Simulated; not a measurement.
Fl, configuration [Rn] 5f14 6d10 7s2 7p(up 2, down 0) (a chosen configuration; the ground configuration is not known). Calculated with a radial shooting solver on a logarithmic mesh with Libxc functionals: non-relativistic Kohn-Sham, TPSS, spin-polarised, spherical densities, point nucleus; meta-GGA in the generalised Kohn-Sham scheme; relativity is left out, which matters for an element this heavy. Some entries of the table are withheld. Estimate them.

orbital  occ.  eigenvalue (eV)  <r> (bohr)
1s up       1        -156863.6     0.01324
1s down     1        -156863.6     0.01324
2s up       1        -28425.29     0.05500
2s down     1        -28425.28     0.05500
2p up       3        -27687.49     0.04628
2p down     3        -27687.48     0.04628
3s up       1        -7712.244      0.1348
3s down     1        -7712.240      0.1348
3p up       3        -7335.075      0.1272
3p down     3        -7335.069      0.1272
3d up       5        -6632.305      0.1093
3d down     5        -6632.300      0.1093
4s up       1        -2205.154      0.2771
4s down     1        -2205.147      0.2771
4p up       3        -2018.137      0.2739
4p down     3        -2018.130      0.2739
4d up       5        -1667.128      0.2648
4d down     5        -1667.120      0.2648
4f up       7        -1172.475      0.2431
4f down     7        -1172.467      0.2431
5s up       1        -554.7592      0.5389
5s down     1        -554.7482      0.5389
5p up       3        -471.8942      0.5505
5p down     3        -471.8817      0.5505
5d up       5        -320.9604      0.5775
5d down     5        -320.9438      0.5775
5f up       7        -126.1028      0.6461
5f down     7        -126.0757      0.6460
6s up       1         -96.5858       1.114
6s down     1         -96.5333       1.114
6p up       3              (1)       1.198
6p down     3              (2)       1.197
6d up       5         -23.0203       1.491
6d down     5         -22.8642       1.481
7s up       1          -8.9904       2.921
7s down     1          -7.7342       2.910
7p up       2          -4.0066       3.627
7p down     0          -2.8084       3.792

Answer. 
(1) 6p up eigenvalue (eV): -68.2847
(2) 6p down eigenvalue (eV): -68.2300

Run time: the run behind this needed 0.36 s of wall time on one thread (processor not recorded).
